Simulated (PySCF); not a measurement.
Dy(NCS)3 at several levels of theory

Computed with PySCF 2.14.0 (density fitting, no spin-orbit coupling) at the geometry relaxed with TPSS:

```xyz
10
Dy(NCS)3 (singlet in the valence; each metal's 4f electrons, 9 of them, lie in its core potential, out of spins and levels)
Dy    0.0000    0.0000    0.0000
N     2.1940    0.0000    0.0000
C     3.4101    0.0001    0.0000
S     4.9975    0.0001    0.0000
N    -1.0970    1.9001    0.0000
C    -1.7051    2.9532    0.0000
S    -2.4988    4.3279    0.0000
N    -1.0970   -1.9001    0.0000
C    -1.7050   -2.9532    0.0000
S    -2.4987   -4.3280    0.0000
```

```tsv
level	basis	state	HOMO (eV)	gap (eV)	charge on Dy1 (e)	population of f-type functions on Dy1 (polarisation alone where 4f lies in the core)	dipole about the centre of mass (D)	largest force component (eV/Å)
TPSS	Dy lcecp-1-SVP with ECP55, N def2-SVP, C def2-SVP, S def2-SVP	singlet	-6.26	2.84	1.28	0.05	0.00	0.01
TPSS	Dy lcecp-1-TZVP with ECP55, N def2-TZVP, C def2-TZVP, S def2-TZVP	singlet	-6.34	2.87	1.78	0.05	0.00	0.74
```

In the lcecp rows the 4f levels are missing from HOMO and gap, and the state counts the valence alone.

Charges are Mulliken's, which hang on the basis. The relaxation used the grid (50, 194), these runs (75, 302) or, all-electron (x2c bases, spin-free X2C Hamiltonian), (99, 590).

(1) Order these levels, in the first row's basis, by the HOMO–LUMO gap they give here, smallest first.
A. PBE0
B. BLYP
C. TPSSh
D. revPBE

(2) And their other results?

No frequency check is given that shows the relaxed geometry to be a minimum. An lcecp potential fixes the number of 4f electrons, so in runs with it no electron can move into or out of that shell.

Results:

(1) B (2.33 eV), D (2.61 eV), C (3.53 eV), A (4.35 eV).

(2) 
```
 level    state  HOMO (eV)  gap (eV)  charge on Dy1 (e)  population of f-type functions on Dy1 (polarisation alone where 4f lies in the core)  dipole about the centre of mass (D)  largest force component (eV/Å)
  BLYP  singlet      -5.89      2.33               1.11                                                                                  0.05                                 0.00                            0.31
  PBE0  singlet      -7.30      4.35               1.37                                                                                  0.06                                 0.00                            0.92
revPBE  singlet      -6.12      2.61               1.20                                                                                  0.05                                 0.00                            0.46
 TPSSh  singlet      -6.71      3.53               1.35                                                                                  0.05                                 0.00                            0.49
```

Time and hardware: 6 timed runs behind this (inputs of 10 atoms) took 9 to 61 s of wall time each (median 15 s), on 4 threads of Arm Neoverse V1. The hosts were shared, so the times are rough.
